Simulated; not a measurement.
Values are calculated unless marked as measured or tabulated.
Species: At3+. Configuration: [Xe] 4f14 5d8 6s2 6p2 7p2 (not the ground configuration). Level of theory: Dirac Kohn-Sham, revPBE, spin-unpolarised, spherical densities, finite nucleus; open shells fill j = l - 1/2 first; Fermi nuclear charge, rms radius 5.5391 fm (a radial shooting solver on a logarithmic mesh with Libxc functionals).

Spin-orbit splittings of the eigenvalues, e(l+1/2) - e(l-1/2), with zeta = 2 splitting/(2l+1) and mean radii in bohr:

shell  occ.  splitting (eV)  zeta (eV)  <r> j=l-1/2  <r> j=l+1/2
2p        6            2600       1733      0.05196      0.06126
3p        6           586.1      390.7       0.1559       0.1728
3d       10           123.3      49.31       0.1498       0.1548
4p        6           146.4      97.60       0.3632       0.3981
4d       10           27.32      10.93       0.3998       0.4108
4f       14           6.511      1.860       0.4142       0.4200
5p        6           30.54      20.36       0.8275       0.9083
5d        8           4.280      1.712        1.059        1.089
6p        2           5.539      3.693        1.926        2.109
6d        0          0.5993     0.2397        2.825        2.897
7p        2           1.349     0.8994        4.053        4.295

The run behind this took 0.16 s on one thread (processor not recorded).
